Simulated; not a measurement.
Reactions of B$_{2}$FH$_{5}$Si (`BB[SiH2]F`).

Isolated molecules relaxed with PBE0-D4/def2-TZVP; ΔE leaves out vibrations. CCSD(T)/CBS adds triple-zeta CCSD(T) − MP2 to the extrapolated MP2 energy (def2 sets, frozen cores). This one scheme is used for every species. One conformer a species, not always the lowest.

Question: Order these by ΔE at CCSD(T)/CBS, lowest first. (Estimate.)
A. `BB[SiH2]F` + `[AlH2][CH2][SiH3]` → `F[SiH2]BC[SiH3]` + `[BH2][AlH2]`
B. `BB[SiH2]F` + `CC(C)N` → `BNC(C)C` + `B[SiH2]F`
C. `BB[SiH2]F` + `N[SiH3]` → `F[SiH2]N[SiH3]` + `BB`
D. `BB[SiH2]F` + `[SiH3]N[SiH2]Cl` → `BN([SiH3])[SiH2]Cl` + `B[SiH2]F`
E. `BB[SiH2]F` → `FBB[SiH3]`
F. `BB[SiH2]F` + H₂O → `BBO` + `F[SiH3]`

Answer: B (-140.3 kJ/mol), F (-124.4 kJ/mol), D (-106.0 kJ/mol), C (-87.9 kJ/mol), E (+8.8 kJ/mol), A (+33.5 kJ/mol).

Largest T1 diagnostic: 0.014, for `FBB[SiH3]`.

Wall-clock times of runs on species here: PBE0-D4/def2-TZVP vibrational analysis (15 runs), 0.8 s to 2.9 min each. They ran on 2 to 4 threads of various AMD EPYC, Arm Neoverse and Intel Xeon processors (where recorded), plus one NVIDIA H100 GPU for one of the runs. Some shared hosts and GPUs; development build.
